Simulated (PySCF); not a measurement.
**Distorted geometries of RaF2(NH3)**

RaF2(NH3) (singlet). PySCF 2.14.0, RKS PBE, Ra CRENBL with ECP78, F def2-SVP, N def2-SVP, H def2-SVP; non-relativistic Hamiltonian with scalar-relativistic core potentials where named; density fitting; no spin-orbit coupling. Relaxed geometry:

```xyz
7

Ra    0.1325    0.2044    0.2404
F     1.4691   -1.1204   -1.1302
F    -1.6984    0.5998   -1.1878
N    -1.3171   -2.1366   -0.5136
H    -1.9298   -2.9495   -0.3845
H    -1.8294   -1.4210   -1.0679
H    -0.5199   -2.4287   -1.1026
```

**Question.** Order these distorted geometries by energy above the relaxed one, lowest first.
A.
```xyz
7

Ra    0.1760    0.3088    0.1886
F     1.5145   -1.2417   -1.0038
F    -1.7419    0.5727   -1.1913
N    -1.3404   -2.1496   -0.5057
H    -1.9761   -2.9698   -0.3647
H    -1.7328   -1.3366   -1.1374
H    -0.5921   -2.4358   -1.1319
```
B.
```xyz
7

Ra    0.1780    0.1542    0.2517
F     1.5098   -1.1337   -1.1550
F    -1.6934    0.7179   -1.1461
N    -1.4194   -2.2717   -0.4528
H    -2.0347   -2.9908   -0.3839
H    -1.8042   -1.3679   -1.1093
H    -0.4290   -2.3600   -1.1509
```
C.
```xyz
7

Ra    0.1016    0.2038    0.2637
F     1.4795   -1.1442   -1.1108
F    -1.6926    0.6132   -1.1726
N    -1.3156   -2.1647   -0.5736
H    -1.9644   -2.9492   -0.4098
H    -1.8291   -1.4037   -1.0533
H    -0.4722   -2.4073   -1.0900
```

**Answer.** C (0.05 eV), A (0.23 eV), B (1.17 eV).

**Question.** Which forces (eV/Å) act in the one that lies 0.23 eV up?

**Answer.** 
```
Ra  -0.03 -0.63 -0.28
F   -0.22  0.40  0.12
F    0.23 -0.06 -0.01
N   -0.72  1.37 -0.77
H    0.24  0.93 -0.39
H   -0.31 -1.37  1.37
H    0.82 -0.64 -0.03
```
Forces carry noise of the integration grid, about 0.01 to 0.03 eV/Å.

Time and hardware: 4 timed runs behind this (inputs of 7 atoms) needed 4.6 to 42 s of wall time each, on 2 threads of Arm Neoverse N1. The hosts were shared with other jobs.
